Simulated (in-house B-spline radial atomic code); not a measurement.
## RPA and G0W0 on B3LYP (VWN-RPA): Ra8+

Configuration [Xe] 4f14 5d10 6s2, mean-field start B3LYP (VWN-RPA). Computed with a B-spline radial code for spherical atoms: all electrons, scalar-relativistic (spin-free one-electron X2C), finite nucleus, each spin shell either full or empty, empty states to l = 9 with an (l + 1/2)⁻⁴ tail; G0W0 by contour deformation at full frequency.

Without the two-electron picture change, the correlation of inner shells comes somewhat too large for so heavy an element.

Command:
```bash
python run_gw.py task.json out
```
Settings (radii: box in bohr, nucleus in fm):
```
Z                        88
electrons                80
configuration            [Xe] 4f14 5d10 6s2
hamiltonian              x2c
method                   b3lyp
lmax                     9
rms_radius               5.7211
spin_polarised           False
box_radius               7.7
intervals                65
ion_configuration        [Xe] 4f14 5d10 6s1
```

Time taken, with all properties: 25 s on 1 thread of Arm Neoverse N1 (shared host).

Energies (hartree):

| term | value |
| --- | --- |
| mean-field total | -24967.55812 |
| Hartree-Fock functional on these orbitals | -24960.63033 |
| direct second order | -8.2247 |
| second-order exchange | 2.0301 |
| SOSEX correction | 1.928 |

**Question.** What is the RPA correlation energy, and what remains with SOSEX?

**Answer.** RPA gives -7.3441 hartree (-2.5 eV per electron); RPA + SOSEX gives -5.4161, and the second-order doubles -6.1946 hartree (no singles). SOSEX takes back 26 % of the RPA value.

Quasi-particle levels (eV):

```tsv
level	occupied	mean field	Σx - vxc	Σc	QP weight	G0W0
6s	yes	-122.08	-2.70	?	?	?
6p	no	-96.77	6.44	-1.85	0.976	-92.17
```

G0W0 = mean field + (Σx - vxc) + Σc, with Σc (partial-wave tail included) taken at the quasi-particle energy. Only the outer levels were computed. Levels of low weight are left out.

**Question.** Where does G0W0 put 6s?

**Answer.** At -127.68 eV, with Σc = -2.89 eV and a quasi-particle weight of 0.975. The tabulated removal energy is 124 ± 2.2 eV (NIST, tabulated theory); the calculation leaves out spin-orbit coupling, Breit and QED terms, and what these don't explain is the method's own error.

**Question.** What does it cost to remove one electron (to [Xe] 4f14 5d10 6s1) by differences of total energies, each species on its own start (correlation terms add to the Hartree-Fock functional)?

**Answer.** B3LYP (VWN-RPA) 127.63 eV, Hartree-Fock functional 124.43 eV, + RPA 127.47 eV, + RPA + SOSEX 126.84 eV, + second order 128.36 eV. Tabulated: 124 ± 2.2 eV (NIST, tabulated theory); the calculation leaves out spin-orbit coupling, Breit and QED terms, and what these don't explain is the method's own error.
